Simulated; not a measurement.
Species: neutral darmstadtium. Configuration: [Rn] 5f14 6d8.5 7s1.5 (fractional occupations, a model configuration). Calculated with a radial shooting solver on a logarithmic mesh with Libxc functionals: Dirac Kohn-Sham, LDA (Slater exchange, Perdew-Wang correlation), spin-unpolarised, spherical densities, point nucleus; open shells fill j = l - 1/2 first.

Normalised radial functions P(r) = r R(r) (large component), r in bohr:

```
   r/bohr * 6p1/2, o 5f5/2, + 6d3/2 (the largest magnitude, 1.28, reaches the edge; | marks zero, & curves that meet)
0.0008552                             &*
 0.001371                             &*
  0.00218                             & *
 0.003496                             & *
  0.00556                             &  *
 0.008913                             &   *
  0.01418                             &    *
  0.02273                             o+   *
  0.03614                             *o +
  0.05795                       *     |  o+
  0.09216                        *    |  +    o
   0.1478                          +  |       *      o
    0.235                        +    |   *      o
   0.3767               *  o          |    +
   0.5992  o                          |    *+
   0.9606          o       +          |                        *
    1.528            +          o     |            *
    2.449                  +         o| *
    3.895                         +   &
    6.245                            +&
```

6p1/2: eigenvalue -82.931 eV, 4 radial nodes at r = 0.0371, 0.113, 0.260, 0.561 bohr, <r> = 1.05 bohr, 90 % of the charge inside 1.50 bohr. 5f5/2: eigenvalue -58.389 eV, 1 radial node at r = 0.308 bohr, <r> = 0.745 bohr, 90 % of the charge inside 1.13 bohr. 6d3/2: eigenvalue -7.836 eV, 3 radial nodes at r = 0.118, 0.304, 0.720 bohr, <r> = 1.83 bohr, 90 % of the charge inside 2.81 bohr.

The calculation behind this needed 0.31 s on one thread (processor not recorded).
